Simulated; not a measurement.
Reactions of `N#Cc1cccnc1`.

Gas-phase electronic energies from the program, PBE0-D4/def2-TZVP geometries. CCSD(T)/CBS is the MP2 limit (def2-TZVPP, def2-QZVPP) plus CCSD(T) − MP2 in def2-TZVPP, frozen cores. This one scheme is used for every species, atoms too. Functionals use def2-TZVPP. B3LYP here is the variant with VWN-RPA as its local correlation; programs differ in this. No spin–orbit coupling; open shells (•) take unrestricted orbitals. Spin–orbit coupling would lower the free atoms: a little for C. Each species was taken in one conformer, which may not be the lowest.

| reaction | B3LYP-D4 (eV) | r2SCAN-D4 (eV) | CCSD(T)/CBS(def2) (eV) |
| --- | --- | --- | --- |
| `N#Cc1cccnc1` + NH₃ → `Nc1cccnc1` + `C#N` | 0.43 | 0.42 | 0.45 |
| `N#Cc1cccnc1` → `N#Cc1ccccn1` | 0.05 | 0.05 | 0.04 |
| `N#Cc1cccnc1` → `N#Cc1ccncc1` | 0.04 | 0.04 | 0.03 |
| `N#Cc1cccnc1` + `C[SiH](N)N` → `C[SiH](N)NC#N` + `c1ccncc1` | 0.17 | 0.17 | 0.25 |
| `N#Cc1cccnc1` + CH₃OH → `COC#N` + `c1ccncc1` | 0.61 | 0.60 | 0.69 |
| `N#Cc1cccnc1` + H₂ → `c1ccncc1` + `C#N` | -0.20 | -0.15 | -0.29 |
| `N#Cc1cccnc1` → 6 C• + 4 H• + 2 N• | 62.64 | 62.62 | 61.97 |

Largest T1 diagnostic: 0.014, for `C#N`.

Wall times of runs on species here: PBE0-D4/def2-TZVP vibrational analysis (11 runs), 0.15 s to 4.3 min each. They ran on 2 to 4 threads of various AMD EPYC, Arm Neoverse and Intel Xeon processors (where recorded), plus one NVIDIA H100 GPU for 4 of the runs. Some shared hosts and GPUs; development build.
